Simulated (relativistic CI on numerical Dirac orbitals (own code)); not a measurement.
## Line list: Forbidden lines, Mt⁵⁹⁺

Method of calculation: Dirac-Coulomb-Breit CI, KLI orbitals optimised for each configuration, model QED, unscaled Slater integrals (own radial code, finite nucleus).

Configurations in the expansion (outside the closed core [Ar] 3d10): 4s2.4p6.4d10.4f4, 4s2.4p6.4d9.4f5, 4s2.4p6.4d10.4f3.5s, 4s2.4p5.4d10.4f5, 4s2.4p6.4d10.4f3.5p, 4s2.4p6.4d10.4f2.5s2, 4s.4p6.4d10.4f5, 4s2.4p6.4d9.4f4.5s, 4s2.4p6.4d10.4f2.5s.5p, 4s2.4p6.4d10.4f3.5d, 4s2.4p6.4d9.4f3.5s2, 4s2.4p6.4d10.4f2.5s.5d, 4s2.4p6.4d10.4f2.5p2, 4s2.4p6.4d10.4f3.5f, 4s2.4p6.4d10.4f3.5g, 4s2.4p6.4d10.4f2.5p.5d, 4p6.4d10.4f6, 4s2.4p6.4d10.4f3.6s, 4s2.4p5.4d10.4f3.5s2, 4s2.4p6.4d10.4f3.6d. Levels of other configurations are missing.

| λ vac (Å) | Lower | Upper | Type | A (s⁻¹) | log gf |
| --- | --- | --- | --- | --- | --- |
| 281.12 | 4s2.4p6.4d10.4f4 5I_4 [5] | 4s2.4p6.4d10.4f4 3F_4 [33] | M1 | 1.02e+05 | -4.96 |
| 285.70 | 4s2.4p6.4d10.4f4 5I_5 [4] | 4s2.4p6.4d10.4f4 5I_5 [26] | M1 | 1.84e+05 | -4.61 |
| 286.93 | 4s2.4p6.4d10.4f4 5I_5 [4] | 4s2.4p6.4d10.4f4 3H_4 [25] | M1 | 1.92e+05 | -4.67 |
| 289.16 | 4s2.4p6.4d10.4f4 3K_6 [7] | 4s2.4p6.4d10.4f4 3H_5 [36] | M1 | 1.45e+05 | -4.70 |
| 289.80 | 4s2.4p6.4d10.4f4 3K_6 [7] | 4s2.4p6.4d10.4f4 3I_6 [35] | M1 | 1.52e+05 | -4.60 |
| 303.33 | 4s2.4p6.4d10.4f4 3H_4 [1] | 4s2.4p6.4d10.4f4 3G_3 [10] | M1 | 1.81e+05 | -4.76 |
| 310.95 | 4s2.4p6.4d10.4f4 3L_7 [8] | 4s2.4p6.4d10.4f4 3L_8 [32] | M1 | 1.83e+05 | -4.35 |
| 315.89 | 4s2.4p6.4d10.4f4 5I_4 [5] | 4s2.4p6.4d10.4f4 5I_5 [26] | M1 | 5.35e+05 | -4.06 |
| 317.40 | 4s2.4p6.4d10.4f4 5I_4 [5] | 4s2.4p6.4d10.4f4 3H_4 [25] | M1 | 6.60e+05 | -4.05 |
| 321.75 | 4s2.4p6.4d10.4f4 3M_8 [9] | 4s2.4p6.4d10.4f4 3M_9 [30] | M1 | 3.86e+05 | -3.94 |
| 322.24 | 4s2.4p6.4d10.4f4 5G_3 [12] | 4s2.4p6.4d10.4f4 3F_4 [33] | M1 | 2.13e+05 | -4.52 |
| 323.65 | 4s2.4p6.4d10.4f4 5F_1 [6] | 4s2.4p6.4d10.4f4 5F_2 [27] | M1 | 5.40e+05 | -4.37 |
| 335.91 | 4s2.4p6.4d10.4f4 3H_4 [1] | 4s2.4p6.4d10.4f4 5I_4 [5] | M1 | 4.83e+05 | -4.13 |
| 336.23 | 4s2.4p6.4d10.4f4 3G_3 [10] | 4s2.4p6.4d10.4f4 3G_3 [28] | M1 | 2.50e+05 | -4.53 |
| 337.88 | 4s2.4p6.4d10.4f4 5I_5 [4] | 4s2.4p6.4d10.4f4 5I_6 [22] | M1 | 1.03e+06 | -3.64 |
| 341.59 | 4s2.4p6.4d10.4f4 5G_2 [11] | 4s2.4p6.4d10.4f4 3G_3 [28] | M1 | 4.81e+05 | -4.23 |
| 351.50 | 4s2.4p6.4d10.4f4 3I_5 [14] | 4s2.4p6.4d10.4f4 3H_5 [36] | M1 | 2.29e+05 | -4.33 |
| 352.03 | 4s2.4p6.4d10.4f4 3P_2 [13] | 4s2.4p6.4d10.4f4 5S_2 [31] | M1 | 4.71e+05 | -4.36 |
| 352.45 | 4s2.4p6.4d10.4f4 3I_5 [14] | 4s2.4p6.4d10.4f4 3I_6 [35] | M1 | 1.47e+05 | -4.45 |
| 353.25 | 4s2.4p6.4d10.4f4 3G_3 [10] | 4s2.4p6.4d10.4f4 3H_4 [25] | M1 | 2.53e+05 | -4.37 |
| 353.50 | 4s2.4p6.4d10.4f4 3F_2 [2] | 4s2.4p6.4d10.4f4 5G_3 [12] | M1 | 6.03e+05 | -4.10 |
| 359.30 | 4s2.4p6.4d10.4f4 3L_7 [8] | 4s2.4p6.4d10.4f4 3M_8 [24] | M1 | 1.72e+05 | -4.25 |
| 364.78 | 4s2.4p6.4d10.4f4 3F_2 [2] | 4s2.4p6.4d10.4f4 5G_2 [11] | M1 | 2.69e+05 | -4.57 |
| 365.31 | 4s2.4p6.4d10.4f4 3M_8 [9] | 4s2.4p6.4d10.4f4 3M_8 [24] | M1 | 3.68e+05 | -3.90 |
| 366.69 | 4s2.4p6.4d10.4f4 3K_6 [7] | 4s2.4p6.4d10.4f4 5I_7 [23] | M1 | 3.59e+05 | -3.96 |
| 375.98 | 4s2.4p6.4d10.4f4 3L_7 [8] | 4s2.4p6.4d10.4f4 5I_7 [23] | M1 | 2.32e+05 | -4.13 |
| 378.44 | 4s2.4p6.4d10.4f4 3H_4 [1] | 4s2.4p6.4d10.4f4 5I_5 [4] | M1 | 6.23e+05 | -3.83 |
| 394.43 | 4s2.4p6.4d10.4f4 3F_2 [2] | 4s2.4p6.4d10.4f4 5F_1 [6] | M1 | 3.01e+05 | -4.68 |
| 395.48 | 4s2.4p6.4d10.4f4 3P_0 [3] | 4s2.4p6.4d10.4f4 5D_1 [16] | M1 | 3.94e+05 | -4.56 |
| 413.20 | 4s2.4p6.4d10.4f4 3K_6 [7] | 4s2.4p6.4d10.4f4 5I_6 [22] | M1 | 9.69e+04 | -4.49 |

Terms are leading LS components. Brackets give the number of a level in order of energy, since labels repeat. The list gives strong lines, with weight on those to low levels, among the lowest 400 of 9864 levels, so that lines to higher ones, which can be the strongest, are missing. Levels whose partners in the same complex of configurations lie outside the list can be far off, and so can their lines. Rates are taken at the computed energies, electric ones in the length gauge.

At this charge energies of transitions that change n are usually good to better than 1 %, and those within a shell (Δn = 0) to a few per cent.

LS names give the leading component of a level, which can be under half, so a name can repeat, a term be missing and a line seem to break the LS rules.

Time and hardware: the run behind this took 14 s (wall time) on one thread (processor not recorded).
